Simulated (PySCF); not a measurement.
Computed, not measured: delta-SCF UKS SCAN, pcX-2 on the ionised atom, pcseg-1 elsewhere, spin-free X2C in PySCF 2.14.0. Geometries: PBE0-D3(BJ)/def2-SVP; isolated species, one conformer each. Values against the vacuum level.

Question: Rank by computed C 1s binding energy, lowest first.
A. Carbon in `CN(C)[Si@H](O)[As]([SiH3])[SiH3]`
B. C1 in `[CH2:1]=[CH:2][C@H:3]([CH3:4])[S-:5]`
C. C4 in `[CH3:1]/[CH:2]=[CH:3]\[CH2:4][S-:5]`
D. Carbon in `[B-](OC)(OC)(OC)OC`
E. C2 in `[CH:1]#[C:2][SiH2:3][GeH3:4]`

Answer: B (285.21 eV), C (285.81 eV), D (287.31 eV), E (290.32 eV), A (291.47 eV).

From the lowest up, the atoms are bonded to: C (double bond) and 2 H in a species of charge -1 (285.21); S, C and 2 H in a species of charge -1 (285.81); O and 3 H in a species of charge -1 (287.31); C (triple bond) and Si (290.32); N and 3 H (291.47).

1 of these hole states is spin-contaminated (⟨S²⟩ 0.87, against 0.75; counted from 0.85) and less certain. The basis sets have no added diffuse functions, a weakness for anions.

Cost: 5 timed runs behind this (inputs of 10 to 22 atoms) needed 22 s to 2.5 min of wall time each (median 53 s), on one thread (processor not recorded).
